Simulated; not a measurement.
Cost and result for the atomization energy of C2H9SbSi (`C[SiH2][CH2][SbH2]`) (13 atoms, 12 bonds).

```xyz
13

C     1.447   -0.269   -1.187
Si    0.630    0.881    0.043
C    -0.430   -0.060    1.260
Sb   -1.853   -1.390    0.296
H     2.062   -1.014   -0.676
H     0.707   -0.798   -1.794
H     2.093    0.291   -1.866
H    -0.225    1.867   -0.674
H     1.689    1.640    0.773
H     0.190   -0.684    1.908
H    -0.988    0.634    1.892
H    -3.223   -0.732    1.080
H    -2.099   -0.365   -1.054
```

The species carries charge 0 and has multiplicity 1. Correlated methods include outer-core shells of Sb, which these sets cover unevenly. Sb takes the def2 core potential. The structure was optimised at the PBE0-D4/def2-TZVP level. It is one conformer, not always the lowest. Program: an electronic-structure code. All runs use 4 threads of an Intel Xeon Platinum 8488C on a shared host. Times are those of one run each, without the atoms' runs, and a repeat can differ threefold. Electronic energies, without spin–orbit coupling; frozen cores. CCSD(T)/CBS adds CCSD(T) − MP2 in def2-TZVPP to the MP2 limit, and its time is that of the two runs behind it. T1 = 0.012. With those shells the extrapolation isn't a true limit. B3LYP takes the VWN-RPA correlation (the form of Gaussian; ORCA's B3LYP/G). HSE06 is the plane-wave form, built on full-range PBE exchange.

CCSD(T)/CBS is a level of theory with its own doubt, some kJ/mol a heavy atom from the limit and from the frozen cores, so smaller differences don't rank the functionals.

```json
{"level": "LDA (SPW92)/def2-TZVPP", "functions": "280", "wall time": "1.2 s", "atomization (kcal/mol)": "1135.9", "difference from CCSD(T)/CBS": "121.8", "per bond": "10.2"}
{"level": "revPBE-D4/def2-TZVPP", "functions": "280", "wall time": "1.8 s", "atomization (kcal/mol)": "998.7", "difference from CCSD(T)/CBS": "-15.4", "per bond": "-1.3"}
{"level": "BLYP-D4/def2-TZVPP", "functions": "280", "wall time": "1.8 s", "atomization (kcal/mol)": "1007.6", "difference from CCSD(T)/CBS": "-6.5", "per bond": "-0.5"}
{"level": "PBE-D4/def2-TZVPP (with forces)", "functions": "280", "wall time": "2.2 s", "atomization (kcal/mol)": "1016.1", "difference from CCSD(T)/CBS": "2.0", "per bond": "0.2"}
{"level": "HSE06-D4/def2-TZVPP", "functions": "280", "wall time": "3.1 s", "atomization (kcal/mol)": "1007.8", "difference from CCSD(T)/CBS": "-6.3", "per bond": "-0.5"}
{"level": "CAM-B3LYP-D4/def2-TZVPP", "functions": "280", "wall time": "3.3 s", "atomization (kcal/mol)": "1016.5", "difference from CCSD(T)/CBS": "2.4", "per bond": "0.2"}
{"level": "r2SCAN-D4/def2-TZVPP (with forces)", "functions": "280", "wall time": "3.6 s", "atomization (kcal/mol)": "1010.3", "difference from CCSD(T)/CBS": "-3.8", "per bond": "-0.3"}
{"level": "B3LYP-D4/def2-TZVPP (with forces)", "functions": "280", "wall time": "4.5 s", "atomization (kcal/mol)": "1015.0", "difference from CCSD(T)/CBS": "0.9", "per bond": "0.1"}
{"level": "B2PLYP/def2-TZVPP", "functions": "280", "wall time": "5.5 s", "atomization (kcal/mol)": "998.5", "difference from CCSD(T)/CBS": "-15.6", "per bond": "-1.3"}
{"level": "CCSD(T)/def2-SVP", "functions": "117", "wall time": "5.5 s", "atomization (kcal/mol)": "948.9", "difference from CCSD(T)/CBS": "-65.2", "per bond": "-5.4"}
{"level": "MP2/def2-QZVPP", "functions": "536", "wall time": "22 s", "atomization (kcal/mol)": "997.6", "difference from CCSD(T)/CBS": "-16.5", "per bond": "-1.4"}
{"level": "CCSD(T)/def2-TZVPP", "functions": "280", "wall time": "2.8 min", "atomization (kcal/mol)": "989.2", "difference from CCSD(T)/CBS": "-24.9", "per bond": "-2.1"}
{"level": "CCSD(T)/CBS(def2)", "functions": "–", "wall time": "3.2 min", "atomization (kcal/mol)": "1014.1", "difference from CCSD(T)/CBS": "0.0", "per bond": "0.0"}
```

At CCSD(T), def2-SVP lies −65.2 kcal/mol from the extrapolated value and def2-TZVPP −24.9 kcal/mol: correlation converges slowly with the basis, and small sets miss more of it in the bonded molecule than in its fragments. The D4 term adds +12.1 kcal/mol with B3LYP and +6.4 kcal/mol with PBE0; it sums over pairs of atoms, weighted by their polarisabilities, and B3LYP, whose exchange is more repulsive, gets the larger term. Leaving LDA and LC-ωPBE aside and taking each functional with its dispersion term where it has one, the values, not all of them listed here, spread over 22.5 kcal/mol, from BHLYP-D4 to B97M-V. LDA lies +127.3 kcal/mol from PBE without D4, its usual overbinding.
